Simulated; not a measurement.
Results of a calculation; reference values are marked as such.
Te3+, 49 electrons, occupied as [Kr] 4d10 5s2 5p1. Code: a radial shooting solver on a logarithmic mesh with Libxc functionals. Model: Dirac Kohn-Sham, SOGGA, spin-unpolarised, spherical densities, finite nucleus; open shells fill j = l - 1/2 first; Fermi nuclear charge, rms radius 4.7423 fm.

Spin-orbit splittings of the eigenvalues, e(l+1/2) - e(l-1/2), with zeta = 2 splitting/(2l+1) and mean radii in bohr:

| shell | occ. | splitting (eV) | zeta (eV) | <r> j=l-1/2 | <r> j=l+1/2 |
|---|---|---|---|---|---|
| 2p | 6 | 274.3 | 182.9 | 0.1008 | 0.1064 |
| 3p | 6 | 51.12 | 34.08 | 0.3123 | 0.3238 |
| 3d | 10 | 10.69 | 4.278 | 0.2947 | 0.2983 |
| 4p | 6 | 9.749 | 6.500 | 0.8010 | 0.8296 |
| 4d | 10 | 1.483 | 0.5934 | 0.9584 | 0.9701 |
| 5p | 1 | 1.233 | 0.8223 | 2.179 | 2.249 |

Run time: the calculation behind this needed 0.17 s on one thread (processor not recorded).
